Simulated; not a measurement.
`BOCF` and `BOC[SiH3]` differ in one atom or group.

PBE0-D4/def2-TZVP geometries, multiplicity 1. Each molecule was computed in one conformer, which needn't be the lowest.

```csv
property,`BOCF`
zero-point energy (PBE0-D4/def2-TZVP) / kJ/mol,150.1
LUMO energy (ωB97M-V/def2-TZVPP) / eV,1.10
HOMO–LUMO gap (ωB97M-V/def2-TZVPP) / eV,12.57
"ideal-gas entropy at 298 K and 1 bar (rigid rotor, harmonic PBE0-D4/def2-TZVP) / J/(mol·K)",289
LUMO energy (B3LYP/def2-TZVPP) / eV,-1.05
HOMO energy (ωB97M-V/def2-TZVPP) / eV,-11.46
```

**Question.** What does the change do to each property? (Best estimate.)

**Answer.** The program gave:
```tsv
property	`BOC[SiH3]`	shift
zero-point energy (PBE0-D4/def2-TZVP) / kJ/mol	206.1	56.0
LUMO energy (ωB97M-V/def2-TZVPP) / eV	1.37	0.27
HOMO–LUMO gap (ωB97M-V/def2-TZVPP) / eV	12.19	-0.38
ideal-gas entropy at 298 K and 1 bar (rigid rotor, harmonic PBE0-D4/def2-TZVP) / J/(mol·K)	323	34
LUMO energy (B3LYP/def2-TZVPP) / eV	-0.72	0.33
HOMO energy (ωB97M-V/def2-TZVPP) / eV	-10.82	0.64
```

With PBE0 the HOMO rises by 0.56 eV and the LUMO rises by 0.31 eV, so the gap narrows by about 0.25 eV. PBE moves the HOMO by 0.36 eV and ωB97M-V by 0.64 eV. The zero-point energy changes by 56.0 kJ/mol with +9 modes.

B3LYP here is the variant with VWN-RPA as its local correlation; programs differ in this.

Positive LUMOs are unbound, so they and the gaps depend on the basis.

Wall-clock times of runs on species here (8 to 11 atoms): PBE0-D4/def2-TZVPP single point (2 runs), 2.1 to 3.6 s each; B97M-V/def2-TZVPP single point (2 runs), 7.5 to 13 s each; wB97M-V/def2-TZVPP single point (2 runs), 8 to 14 s each; PBE0-D4/def2-TZVP relaxation (2 runs), 27 to 38 s each; PBE0-D4/def2-TZVP vibrational analysis (2 runs), 76 s to 2.8 min each. They ran on 2 threads of Arm Neoverse V1. The hosts were shared, and the program was a development build.
